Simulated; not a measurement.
Reaction (substitution at a C–N bond): `C#CN[AsH][SiH3]` + `[OH][SbH2]` → `C#C[O][SbH2]` + `N[AsH][SiH3]`

Program: an electronic-structure code. Geometries: PBE0-D4/def2-TZVP. ΔE: electronic, gas phase. CCSD(T)/CBS adds triple-zeta CCSD(T) − MP2 to the extrapolated MP2 energy (def2 sets, frozen cores). Functionals use def2-TZVPP. B3LYP here is the variant with VWN-RPA as its local correlation; programs differ in this. def2 core potentials past Kr. For As, Sb outer-core shells are correlated without core-valence functions, which leaves a few kJ/mol of doubt a bond. Scalar relativity is left out up to krypton. Each species was taken in one conformer, which may not be the lowest.

`C#CN[AsH][SiH3]`:

Cartesian coordinates in Å:
```
C 0.123 0.456 -3.004
C 0.292 -0.147 -1.976
N 0.440 -0.844 -0.847
As -1.033 -0.969 0.319
Si -0.292 0.614 1.936
H -0.014 0.975 -3.921
H 1.359 -0.794 -0.432
H -0.453 -2.134 1.116
H 1.167 0.454 2.182
H -0.552 1.982 1.421
H -1.037 0.408 3.207
```

`[OH][SbH2]`:

Cartesian coordinates in Å:
```
O -0.707 0.922 0.333
Sb 0.262 -0.486 -0.655
H -1.263 1.417 -0.274
H 1.769 -0.151 0.089
H -0.060 -1.702 0.507
```

`C#C[O][SbH2]`:

Cartesian coordinates in Å:
```
C -0.126 -0.097 -1.846
C 0.483 0.231 -0.863
O 1.148 0.589 0.175
Sb 0.392 0.236 2.013
H -0.647 -0.379 -2.727
H -1.176 0.791 1.605
H -0.073 -1.371 1.643
```

`N[AsH][SiH3]`:

```xyz
9

N    -0.273    0.764    1.552
As    0.142   -0.932    0.899
Si    0.637   -0.192   -1.292
H    -0.444    0.728    2.548
H    -1.067    1.198    1.102
H    -1.242   -1.442    0.468
H     0.633   -1.364   -2.208
H     1.982    0.438   -1.306
H    -0.368    0.801   -1.762
```

(1) Is it downhill or uphill in electronic energy at CCSD(T)/CBS, and by how much? (Best estimate.)

(2) What do these levels give: LDA (SPW92), B3LYP-D4, B2PLYP, PBE-QIDH, BLYP, CAM-B3LYP, RPA@PBE/def2-TZVPP, CCSD(T)/def2-TZVPP, HF/def2-QZVPP, MP2/def2-QZVPP, MP2/CBS(def2), CCSD/CBS(def2)? (An estimate is asked.)

Largest T1 diagnostic among the species: 0.015.

## Answers

(1) The calculation gave: Uphill: ΔE = +5.0 kcal/mol.

(2) The calculation gave: LDA (SPW92) 4.8, B3LYP-D4 4.4, B2PLYP 4.5, PBE-QIDH 4.7, BLYP 4.1, CAM-B3LYP 4.1, RPA@PBE/def2-TZVPP 4.1, CCSD(T)/def2-TZVPP 4.4, HF/def2-QZVPP 3.2, MP2/def2-QZVPP 5.5, MP2/CBS(def2) 5.8, CCSD/CBS(def2) 5.0 kcal/mol.

At CCSD(T), def2-SVP lies −2.5 kcal/mol from the extrapolated value and def2-TZVPP −0.7 kcal/mol. Leaving LDA and LC-ωPBE aside and taking each functional with its dispersion term where it has one, the values, not all of them listed here, spread over 1.2 kcal/mol, from B97M-V to revPBE-D4.

Wall times of runs on species here (5 to 11 atoms): revPBE-D4/def2-TZVPP single point (4 runs), 1 to 3.2 s each; LC-wPBE/def2-TZVPP single point (4 runs), 1.2 to 3.7 s each; CCSD(T)/def2-SVP single point (4 runs), 0.9 to 14 s each; B97M-V/def2-TZVPP single point (4 runs), 4.3 to 12 s each; PBE0-D4/def2-TZVP relaxation (4 runs), 8.5 to 49 s each; PBE0-D4/def2-TZVP vibrational analysis (4 runs), 27 s to 5.2 min each. They ran on 2 to 4 threads of various AMD EPYC and Arm Neoverse processors. The hosts were shared, and the program was a development build.
